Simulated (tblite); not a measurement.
Compound: CH5GeO4S (charge -1).
SMILES with atom numbers: `[O:1]=[S:2](=[O:3])([O-:4])[CH2:5][O:6][GeH3:7]` (hydrogens: H8, H9 on C5; H10, H11, H12 on Ge7)
Bond orders are those of one Lewis drawing.

Computed with GFN2-xTB (tblite), gas phase: nudged elastic band of 9 images (0 to 8), spring 0.2 eV/Å², climbing image at the end, force threshold 0.05 eV/Å. The top image wasn't refined or checked by frequencies; at this threshold it can lie a kcal/mol or more above the true saddle point of the method.

The band describes a rotation about C5–S2 (sp3 carbon bound to oxygen, sulfonyl sulfur), followed by the dihedral O6–C5–S2–O4, from the optimised start (-164°) to a second optimised geometry at -47°.

**Question.** Give the energy profile along the converged band.

**Answer.** 
```json
{"image": "0", "dihedral (°)": "-164", "E (kcal/mol)": "0.00", "C5–S2 (Å)": "1.809", "O6···O4 (Å)": "3.76", "largest true force (eV/Å)": "0.01"}
{"image": "1", "dihedral (°)": "-152", "E (kcal/mol)": "0.79", "C5–S2 (Å)": "1.812", "O6···O4 (Å)": "3.73", "largest true force (eV/Å)": "0.05"}
{"image": "2", "dihedral (°)": "-138", "E (kcal/mol)": "1.95", "C5–S2 (Å)": "1.817", "O6···O4 (Å)": "3.68", "largest true force (eV/Å)": "0.04"}
{"image": "3", "dihedral (°)": "-122", "E (kcal/mol)": "2.51", "C5–S2 (Å)": "1.821", "O6···O4 (Å)": "3.59", "largest true force (eV/Å)": "0.02"}
{"image": "4", "dihedral (°)": "-103", "E (kcal/mol)": "1.92", "C5–S2 (Å)": "1.819", "O6···O4 (Å)": "3.43", "largest true force (eV/Å)": "0.04"}
{"image": "5", "dihedral (°)": "-82", "E (kcal/mol)": "2.03", "C5–S2 (Å)": "1.812", "O6···O4 (Å)": "3.19", "largest true force (eV/Å)": "0.13"}
{"image": "6", "dihedral (°)": "-69", "E (kcal/mol)": "6.41", "C5–S2 (Å)": "1.811", "O6···O4 (Å)": "2.99", "largest true force (eV/Å)": "0.04"}
{"image": "7", "dihedral (°)": "-59", "E (kcal/mol)": "3.13", "C5–S2 (Å)": "1.808", "O6···O4 (Å)": "2.84", "largest true force (eV/Å)": "0.23"}
{"image": "8", "dihedral (°)": "-47", "E (kcal/mol)": "0.00", "C5–S2 (Å)": "1.808", "O6···O4 (Å)": "2.72", "largest true force (eV/Å)": "0.01"}
```

Barriers of this band. The top is image 6 at -69°: 6.4 kcal/mol in either direction, as the ends lie within 0.002 eV of each other. The central bond is 0.002 Å longer at the top than at the start. The profile has 2 maxima (images 3 and 6), with lower images between them.

What follows is the cost of the whole band run. Time: 9.4 s wall; peak memory 0.19 GiB. Hardware: one thread of an Arm Neoverse N1, shared host with 64 logical CPUs at a one-minute load of 57.
